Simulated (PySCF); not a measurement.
The PySCF input:
```python
from pyscf import gto, scf, mp

mol = gto.Mole()
mol.atom = '''
    B     0.56914598    0.49601727   -0.01603552
    F     1.51009080   -0.19904397   -0.62570945
    F     0.63466808    0.58430020    1.30749918
    F     0.00402732    1.49856714   -0.66257542
    S    -1.21730826   -1.08038600   -0.10644700
    H    -0.72541624   -1.79692054    0.90435850
    H    -1.98245726   -0.35140030    0.70604247
'''
mol.basis = 'cc-pvdz'
mol.verbose = 4
mol.max_memory = 1800
mol.build()

mf = scf.RHF(mol)
mf.kernel()

pt = mp.MP2(mf, frozen=9)
pt.kernel()
print('E(MP2) = %.10f' % pt.e_tot)
```

What does this run give for the MP2 correlation energy, SCF-reference HOMO-LUMO gap, SCF-reference HOMO energy, total energy, SCF-reference dipole moment, number of basis functions?


```json
{
  "MP2 correlation energy": "-0.7874 Eh",
  "SCF-reference HOMO-LUMO gap": "15.61 eV",
  "SCF-reference HOMO energy": "-11.95 eV",
  "total_energy": "-722.6770 Eh",
  "SCF-reference dipole moment": "3.12 D",
  "number_of_basis_functions": "84"
}
```
